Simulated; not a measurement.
An input meant for Li₆N₂⁻ (charge -1, doublet).

```yaml
crystal:
  periodic: [false, false, false]
  atoms:
    - {symbol: Li, position_ang: [-0.058254, 1.567711, -1.815377]}
    - {symbol: Li, position_ang: [2.152537, -0.964838, -0.579855]}
    - {symbol: Li, position_ang: [0.272384, 0.682731, 0.902586]}
    - {symbol: Li, position_ang: [1.141214, -2.324578, 1.878805]}
    - {symbol: Li, position_ang: [-0.743015, -0.818641, -0.361409]}
    - {symbol: Li, position_ang: [-2.580430, 1.905294, -0.230179]}
    - {symbol: N, position_ang: [0.861578, -1.115156, 0.630994]}
    - {symbol: N, position_ang: [-1.046023, 1.067457, -0.425564]}
basis:
  gaussian: {orbitals: def2-mTZVPP, fitting: {mean_field: def2-universal-jkfit}}
total_charge: 2
magnetization: {spin_polarized: true, initial_magnetization: 0}
hamiltonian: {xc: {name: r2SCAN}, dispersion: d3bjatm}
scf: {omitted_lower_state_checks: [starts]}
```

```sh
$ dft run in.yaml --threads 4 --pin off --events-out ev --progress --plain --max-ram 3916MiB
```

Shortened log:

```
Functional definition: r2SCAN
460 factors; integrals over basis functions are off by at most 1.2e0 eV
mean field evaluation 1: about -4147.5636 eV, gradient 1.0e2 eV
mean field evaluation 2: about -3931.1674 eV, gradient 1.4e2 eV
mean field evaluation 4: about -4118.4161 eV, gradient 1.1e2 eV
mean field evaluation 8: about -4184.1919 eV, gradient 3.0e1 eV
mean field evaluation 16: about -4192.6129 eV, gradient 6.2e-3 eV
mean field evaluation 32: about -4194.0508 eV, gradient 6.8e-3 eV
mean field -4194.05082290 eV, -154.1285249119 hartree, gradient 6.8e-6 eV, S^2 1.009998; 0 other end points of the search recorded, 0 dependent functions left out
reference -4194.05086081 eV, -154.1285263050 hartree; 15, 15 occupied and 99, 99 virtual orbitals, 460 factors
Total energy: -4194.12423108 eV, -154.1312226125 hartree
Checks for a lower state left out: starts
```

In this input the charge is far from what the species holds (2 typed, -1 meant). The calculation finished and met its thresholds. The result belongs to that input, not to the species as meant.

The unrestricted singlet has broken spin symmetry (⟨S²⟩ up to 1.01).

Cost: the run behind this (8 atoms in its input) needed 20 s (wall time) on 4 threads of Arm Neoverse V1. The host was shared, and the program was a development build.
